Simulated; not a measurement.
Reactions of C₃H₅ClO, SMILES `CC(Cl)=CO`.

Calculated with an electronic-structure code (gas phase, PBE0-D4/def2-TZVP geometries, no zero-point term in ΔE). CCSD(T)/CBS is the MP2 limit (def2-TZVPP, def2-QZVPP) plus CCSD(T) − MP2 in def2-TZVPP, frozen cores. This one scheme is used for every species. Double bonds are as drawn, so ΔE can hold a change between cis and trans. Functionals use def2-TZVPP. One conformer a species, not always the lowest.

| reaction | B2PLYP (eV) | PBE-D4 (eV) | PBE0-D4 (eV) | ωB97X-V (eV) |
| --- | --- | --- | --- | --- |
| `C/C(Cl)=C\O` + `CC(C)B(O)O` → `COB(O)C(C)C` + `O/C=C\Cl` | 0.55 | 0.56 | 0.57 | 0.53 |
| `C/C(Cl)=C\O` + H–F → `C/C(Cl)=C/F` + H₂O | 0.09 | 0.12 | 0.13 | 0.08 |
| `C/C(Cl)=C\O` + H–F → `O/C=C(/F)Cl` + CH₄ | 0.45 | 0.39 | 0.47 | 0.42 |
| `C/C(Cl)=C\O` + H₂ → `C/C=C/O` + HCl | -0.85 | -0.70 | -0.78 | -0.80 |
| `C/C(Cl)=C\O` + `CC=N` → `C/C=N/C` + `O/C=C\Cl` | 0.08 | 0.08 | 0.10 | 0.10 |

Question: Give the CCSD(T)/CBS values in the same order. (Estimate.)

Answer: The calculation gave: 0.58, 0.13, 0.61, -0.81, 0.13 eV.

Largest T1 diagnostic: 0.012, for `O/C=C(/F)Cl`.

Wall times of runs on species here: PBE0-D4/def2-TZVP vibrational analysis (11 runs), 0.15 s to 2.5 min each. They ran on 2 to 4 threads of various Arm Neoverse and Intel Xeon processors (where recorded). Some shared hosts; development build.
